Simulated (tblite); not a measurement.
C6H7FO2.
SMILES with atom numbers: `[O:1]=[C:2]1[CH2:3][CH:4]=[CH:5][O:6][C@@H:7]1[CH2:8][F:9]` (hydrogens: H10, H11 on C3; H12 on C4; H13 on C5; H14 on C7; H15, H16 on C8)

Computed with GFN2-xTB (tblite), gas phase: L-BFGS steps from a force-field or distance-geometry start until the largest atomic force falls under 0.01 eV/Å.

Step 33: E = -795.7889 eV
```
atom  x, y, z in Å  |  force x, y, z in eV/Å
O1      0.2678   -1.3861    1.7820    0.038   0.024  -0.044
C2     -0.0906   -0.6888    0.8678   -0.118  -0.024   0.069
C3     -1.4786   -0.7466    0.2864   -0.035   0.052  -0.037
C4     -1.8907    0.5878   -0.2631    0.029   0.033   0.026
C5     -0.9747    1.3993   -0.7730   -0.064  -0.037  -0.030
O6      0.3578    1.1168   -0.8110   -0.089   0.040   0.022
C7      0.8663    0.3225    0.2411   -0.056  -0.041  -0.003
C8      2.0902   -0.4528   -0.2523    0.037   0.004  -0.027
F9      3.1345    0.3848   -0.5169    0.023   0.048   0.009
H10    -1.4494   -1.4756   -0.5351    0.013  -0.028   0.074
H11    -2.1698   -1.1269    1.0430    0.021   0.024  -0.063
H12    -2.9358    0.8502   -0.2495    0.092   0.004  -0.006
H13    -1.2009    2.3489   -1.2375    0.028  -0.046   0.001
H14     1.1943    0.9919    1.0528    0.026   0.025   0.038
H15     1.8563   -0.9792   -1.1840    0.036  -0.012   0.045
H16     2.4157   -1.1371    0.5379    0.020  -0.064  -0.075
```

Step 34: E = -795.7914 eV
```
atom  x, y, z in Å  |  force x, y, z in eV/Å
O1      0.2755   -1.3875    1.7764    0.027   0.010  -0.016
C2     -0.0894   -0.6856    0.8685   -0.088  -0.035   0.051
C3     -1.4781   -0.7434    0.2927   -0.042   0.010  -0.030
C4     -1.8907    0.5849   -0.2664    0.013   0.034   0.038
C5     -0.9762    1.3971   -0.7761   -0.049  -0.025  -0.034
O6      0.3573    1.1239   -0.8074   -0.061   0.028   0.008
C7      0.8662    0.3252    0.2409   -0.028  -0.026   0.003
C8      2.0886   -0.4513   -0.2549    0.053  -0.008  -0.029
F9      3.1458    0.3812   -0.4888   -0.018   0.013   0.010
H10    -1.4538   -1.4802   -0.5218    0.019  -0.034   0.060
H11    -2.1661   -1.1190    1.0537    0.000   0.027  -0.044
H12    -2.9357    0.8438   -0.2586    0.056   0.013  -0.010
H13    -1.2044    2.3420   -1.2462    0.015  -0.007  -0.017
H14     1.1981    0.9923    1.0525    0.026   0.029   0.050
H15     1.8581   -0.9565   -1.1996    0.052   0.002   0.047
H16     2.3971   -1.1578    0.5237    0.025  -0.032  -0.088
```

Q: Estimate the geometry and energy of step 35. (The exact step hangs on the optimiser's Hessian estimate; all steps are aligned on step 34, rigid shifts and turns removed.)

A: E = -795.7939 eV, largest force 0.115 eV/Å
```
atom  x, y, z in Å  |  force x, y, z in eV/Å
O1      0.2870   -1.3872    1.7696   -0.006  -0.014   0.020
C2     -0.0888   -0.6810    0.8698    0.000  -0.032   0.010
C3     -1.4785   -0.7391    0.3019   -0.032  -0.048   0.002
C4     -1.8909    0.5804   -0.2712   -0.013   0.015   0.036
C5     -0.9795    1.3931   -0.7817   -0.005   0.006  -0.032
O6      0.3553    1.1357   -0.8017    0.009  -0.004   0.000
C7      0.8659    0.3286    0.2397    0.026   0.007   0.024
C8      2.0879   -0.4486   -0.2601    0.044  -0.020  -0.013
F9      3.1649    0.3744   -0.4412   -0.084  -0.038   0.009
H10    -1.4642   -1.4911   -0.4979    0.031  -0.036   0.026
H11    -2.1598   -1.1040    1.0717   -0.056   0.023   0.002
H12    -2.9353    0.8328   -0.2758   -0.020   0.030  -0.009
H13    -1.2097    2.3323   -1.2582   -0.013   0.047  -0.049
H14     1.2054    0.9920    1.0522    0.013   0.019   0.047
H15     1.8655   -0.9170   -1.2255    0.072   0.018   0.032
H16     2.3672   -1.1921    0.4970    0.037   0.027  -0.105
```

The energy changes by -0.0024 eV. The first-order estimate −F·Δx gives -0.0043 eV and the mean of the old and new forces, exact on a quadratic surface, -0.0024 eV. The step makes an angle of 80° with the force vector and moves no atom by more than 0.053 Å.

What follows is the cost of the whole relaxation. The run took 1.8 s on one thread, Arm Neoverse N1 (aarch64), shared host with 64 logical CPUs at a one-minute load of 60.
